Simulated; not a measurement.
Ionisation ladder of nobelium, from No XCIII to No XCIX (ions without a valid solution omitted). Each ion is in the ground configuration listed by NIST, and IE = E(next ion) - E(this ion). Method: scalar-relativistic Kohn-Sham, SCAN, spin-polarised, spherical densities, finite nucleus; open shells are filled with parallel spins first (spin-orbit coupling, left out, can overturn this in heavy ions); meta-GGA in the generalised Kohn-Sham scheme; Fermi nuclear charge, rms radius 5.9 fm (estimated from 0.836 A^(1/3) + 0.57 fm); computed with a radial shooting solver on a logarithmic mesh with Libxc functionals.

\begin{tabular}{lrrrrrrr}
species & configuration & IE, Delta-SCF (eV) & -e(HOMO) (eV) & HOMO & IE, NIST (eV) & kind & error (eV) \\ \hline
No XCIII & [Ne] & 33323 & 33104 & 2p & 31700 & theory & +1623.3 \\
No XCIV & [He] 2s2 2p5 & 33802 & 33585 & 2p down & 32200 & theory & +1601.9 \\
No XCV & [He] 2s2 2p4 & 34265 & 34055 & 2p down & 32700 & theory & +1565.0 \\
No XCVIII & [He] 2s2 2p1 & 35907 & 35687 & 2p up & 41200 & theory & -5292.5 \\
No XCIX & [He] 2s2 & 42214 & 42047 & 2s & 42100 & theory & +114.3 \\
\end{tabular}

Reference values: NIST Atomic Spectra Database (exp. = measured, semi-emp. = semi-empirical, theory = theoretical value adopted there). The ionisation energy per charge of the ion left behind rises most, in proportion, at No XCIX ([He] 2s2), from 366.40 to 426.41 eV. Open shells are spherical and high-spin; term and fine-structure splittings are not resolved. Spin-orbit splitting is averaged out at the scalar-relativistic level.

Timing: 7 timed runs behind this took 0.09 to 0.11 s of wall time each (median 0.09 s), on one thread (processor not recorded).
